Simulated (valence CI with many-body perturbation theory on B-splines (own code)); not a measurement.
**E1 line list for Rg¹⁰⁶⁺**

Computed by valence CI with perturbative core correlation (CI+MBPT): three valence electrons over a frozen Dirac-Fock core [He], a basis of 11 s, 11 p, 10 d, 8 f, 5 g, 2 h functions for each j, with the one-electron correlation potential Σ1, the two-electron term Σ2, the three-electron term Σ3, Breit, model QED; selected CI, second order for the rest, scaled by the run's own slope (own B-spline code, finite nucleus).

The last digits are not significant, and no measured levels were compared; by estimate large intervals hold to a few tenths of a per cent, small ones and those within an open d or f shell to about a per cent. The start configuration was taken from a lighter ion of the sequence.

Lines 201 to 250 of 543 in falling wavelength, among levels below 3494.9 Ry, chosen from the strongest by gf and those to the six lowest levels. Wavelengths and rates use the calculated energies. Electric multipoles are in the length gauge, E1 and E2 with the static RPA response of the core. Weak lines are less certain than strong ones. Lines between different terms over intervals too small for the method are left out, as are lines whose strength nearly cancels. The highest levels of a list are the least certain.

Levels are named by their leading jj configuration (3d3/2^4 stands for four electrons in 3d with j = 3/2), which in mixed levels can hold well under half, so a name can repeat and another be missing. Letters in brackets count levels of one name in rising energy.

| λ vac (Å) | Upper | Lower | A (s⁻¹) | S (a.u.) with core polarisation | S without |
| --- | --- | --- | --- | --- | --- |
| 3.394 | (2s 2p1/2 5g7/2) J=5/2 | (2s 2p1/2 4f5/2) J=5/2 [b] | 6.08e+13 | 7.04e-03 | 7.04e-03 |
| 3.394 | (2p1/2^2 5g7/2) J=7/2 | (2p1/2^2 4f5/2) J=5/2 | 5.55e+14 | 8.57e-02 | 8.57e-02 |
| 3.394 | (2s 2p1/2 5g7/2) J=7/2 [a] | (2s 2p1/2 4f5/2) J=5/2 [a] | 5.55e+14 | 8.57e-02 | 8.57e-02 |
| 3.393 | (2s^2 5g7/2) J=7/2 | (2s^2 4f5/2) J=5/2 | 5.50e+14 | 8.49e-02 | 8.49e-02 |
| 3.392 | (2s 2p1/2 5g7/2) J=9/2 | (2s 2p1/2 4f5/2) J=7/2 | 5.54e+14 | 1.07e-01 | 1.07e-01 |
| 3.392 | (2s 2p1/2 5g7/2) J=7/2 [b] | (2s 2p1/2 4f5/2) J=7/2 | 4.56e+13 | 7.04e-03 | 7.04e-03 |
| 3.391 | (2s 2p1/2 5f7/2) J=7/2 [b] | (2s 2p1/2 4d5/2) J=5/2 [b] | 2.66e+14 | 4.09e-02 | 4.09e-02 |
| 3.390 | (2s 2p1/2 5f7/2) J=5/2 | (2s 2p1/2 4d5/2) J=3/2 | 2.90e+14 | 3.35e-02 | 3.35e-02 |
| 3.388 | (2s 2p1/2 5f7/2) J=9/2 | (2s 2p1/2 4d5/2) J=7/2 | 2.79e+14 | 5.35e-02 | 5.35e-02 |
| 3.388 | (2p1/2^2 5f7/2) J=7/2 | (2p1/2^2 4d5/2) J=5/2 | 3.38e+14 | 5.19e-02 | 5.19e-02 |
| 3.388 | (2s 2p1/2 5f7/2) J=5/2 | (2s 2p1/2 4d5/2) J=5/2 [b] | 3.55e+13 | 4.09e-03 | 4.09e-03 |
| 3.387 | (2s 2p1/2 5f7/2) J=7/2 [a] | (2s 2p1/2 4d5/2) J=5/2 [a] | 3.22e+14 | 4.94e-02 | 4.94e-02 |
| 3.385 | (2s 2p1/2 5f7/2) J=7/2 [b] | (2s 2p1/2 4d5/2) J=7/2 | 2.36e+13 | 3.61e-03 | 3.61e-03 |
| 3.384 | (2s^2 5f7/2) J=7/2 | (2s^2 4d5/2) J=5/2 | 2.71e+14 | 4.15e-02 | 4.15e-02 |
| 3.367 | (2p1/2 2p3/2 3d5/2) J=7/2 [a] | (2s 2p1/2 4d5/2) J=5/2 [b] | 3.75e+13 | 5.65e-03 | 5.65e-03 |
| 3.354 | (2p1/2 2p3/2 3d5/2) J=9/2 | (2s 2p1/2 4d5/2) J=7/2 | 5.95e+13 | 1.11e-02 | 1.11e-02 |
| 3.319 | (2s 2p3/2 3d5/2) J=7/2 [b] | (2s^2 4d5/2) J=5/2 | 1.89e+13 | 2.73e-03 | 2.73e-03 |
| 3.306 | (2p1/2^2 5d3/2) J=3/2 | (2p1/2^2 4p3/2) J=3/2 | 3.60e+13 | 2.56e-03 | 2.56e-03 |
| 3.302 | (2s 2p1/2 5d3/2) J=5/2 | (2s 2p1/2 4p3/2) J=5/2 | 2.69e+13 | 2.87e-03 | 2.87e-03 |
| 3.295 | (2s^2 5d3/2) J=3/2 | (2s^2 4p3/2) J=3/2 | 3.56e+13 | 2.52e-03 | 2.52e-03 |
| 3.198 | (2s 2p1/2 5f5/2) J=3/2 | (2s 2p1/2 4d3/2) J=1/2 | 2.36e+14 | 1.53e-02 | 1.53e-02 |
| 3.196 | (2s 2p1/2 5f5/2) J=5/2 [b] | (2s 2p1/2 4d3/2) J=3/2 [b] | 2.59e+14 | 2.50e-02 | 2.50e-02 |
| 3.195 | (2p1/2^2 5f5/2) J=5/2 | (2p1/2^2 4d3/2) J=3/2 | 3.21e+14 | 3.10e-02 | 3.10e-02 |
| 3.195 | (2s 2p1/2 5f5/2) J=3/2 | (2s 2p1/2 4d3/2) J=3/2 [b] | 7.55e+13 | 4.86e-03 | 4.86e-03 |
| 3.194 | (2s 2p1/2 5f5/2) J=7/2 | (2s 2p1/2 4d3/2) J=5/2 | 2.45e+14 | 3.15e-02 | 3.15e-02 |
| 3.193 | (2s 2p1/2 5f5/2) J=5/2 [b] | (2s 2p1/2 4d3/2) J=5/2 | 4.03e+13 | 3.89e-03 | 3.89e-03 |
| 3.191 | (2s 2p1/2 5f5/2) J=5/2 [a] | (2s 2p1/2 4d3/2) J=3/2 [a] | 2.98e+14 | 2.87e-02 | 2.87e-02 |
| 3.189 | (2s^2 5f5/2) J=5/2 | (2s^2 4d3/2) J=3/2 | 3.07e+14 | 2.95e-02 | 2.95e-02 |
| 3.183 | (2s 2p1/2 5d5/2) J=3/2 | (2s 2p1/2 4p3/2) J=1/2 | 1.17e+14 | 7.43e-03 | 7.43e-03 |
| 3.182 | (2s 2p1/2 5d5/2) J=5/2 [b] | (2s 2p1/2 4p3/2) J=3/2 [b] | 1.27e+14 | 1.21e-02 | 1.21e-02 |
| 3.179 | (2s 2p1/2 5f5/2) J=7/2 | (2p1/2 2p3/2 3p1/2) J=5/2 | 7.14e+13 | 9.06e-03 | 9.06e-03 |
| 3.179 | (2s 2p1/2 5d5/2) J=5/2 [a] | (2s 2p1/2 4p3/2) J=3/2 [a] | 1.36e+14 | 1.30e-02 | 1.30e-02 |
| 3.179 | (2p1/2^2 5d5/2) J=5/2 | (2p1/2^2 4p3/2) J=3/2 | 1.78e+14 | 1.69e-02 | 1.69e-02 |
| 3.176 | (2s 2p1/2 5d5/2) J=7/2 | (2s 2p1/2 4p3/2) J=5/2 | 1.54e+14 | 1.94e-02 | 1.94e-02 |
| 3.171 | (2s^2 5d5/2) J=5/2 | (2s^2 4p3/2) J=3/2 | 1.77e+14 | 1.67e-02 | 1.67e-02 |
| 3.163 | (2s 2p1/2 5d5/2) J=7/2 | (2s^2 4d5/2) J=5/2 | 2.49e+13 | 3.11e-03 | 3.11e-03 |
| 3.152 | (2s 2p1/2 5d5/2) J=5/2 [a] | (2p1/2 2p3/2 3s) J=3/2 [b] | 3.75e+13 | 3.48e-03 | 3.48e-03 |
| 2.792 | (2s 2p1/2 5p1/2) J=3/2 | (2s 2p1/2 4s) J=1/2 [b] | 6.17e+13 | 2.65e-03 | 2.65e-03 |
| 2.787 | (2p1/2^2 5p1/2) J=1/2 | (2p1/2^2 4s) J=1/2 | 1.45e+14 | 3.09e-03 | 3.09e-03 |
| 2.781 | (2s 2p1/2 5p1/2) J=1/2 [a] | (2s 2p1/2 4s) J=1/2 [a] | 1.37e+14 | 2.92e-03 | 2.92e-03 |
| 2.780 | (2s 2p1/2 5p1/2) J=3/2 | (2s 2p1/2 4s) J=3/2 | 8.07e+13 | 3.42e-03 | 3.42e-03 |
| 2.776 | (2s^2 5p1/2) J=1/2 | (2s^2 4s) J=1/2 | 1.44e+14 | 3.05e-03 | 3.05e-03 |
| 2.772 | (2s 2p1/2 5p1/2) J=1/2 [b] | (2s 2p1/2 4s) J=3/2 | 1.23e+14 | 2.59e-03 | 2.59e-03 |
| 2.436 | (2p1/2^2 5d3/2) J=3/2 | (2p1/2^2 4p1/2) J=1/2 | 6.78e+13 | 1.94e-03 | 1.94e-03 |
| 2.435 | (2s^2 5d3/2) J=3/2 | (2s^2 4p1/2) J=1/2 | 6.81e+13 | 1.94e-03 | 1.94e-03 |
| 2.434 | (2s 2p1/2 5d3/2) J=3/2 [a] | (2s 2p1/2 4p1/2) J=1/2 [a] | 6.49e+13 | 1.85e-03 | 1.85e-03 |
| 2.433 | (2s 2p1/2 5d3/2) J=5/2 | (2s 2p1/2 4p1/2) J=3/2 | 6.78e+13 | 2.89e-03 | 2.89e-03 |
| 2.123 | (2s^2 6f5/2) J=5/2 | (2s^2 4d3/2) J=3/2 | 1.66e+14 | 4.70e-03 | 4.70e-03 |
| 2.113 | (2s^2 6d5/2) J=5/2 | (2s^2 4p3/2) J=3/2 | 1.10e+14 | 3.08e-03 | 3.08e-03 |
| 1.854 | (2s 2p1/2 4p1/2) J=3/2 | (2s 2p1/2 3d3/2) J=5/2 | 1.63e+14 | 2.05e-03 | 2.05e-03 |

The run behind this took 86 s on one thread of Arm Neoverse V2. The host was shared with other jobs.
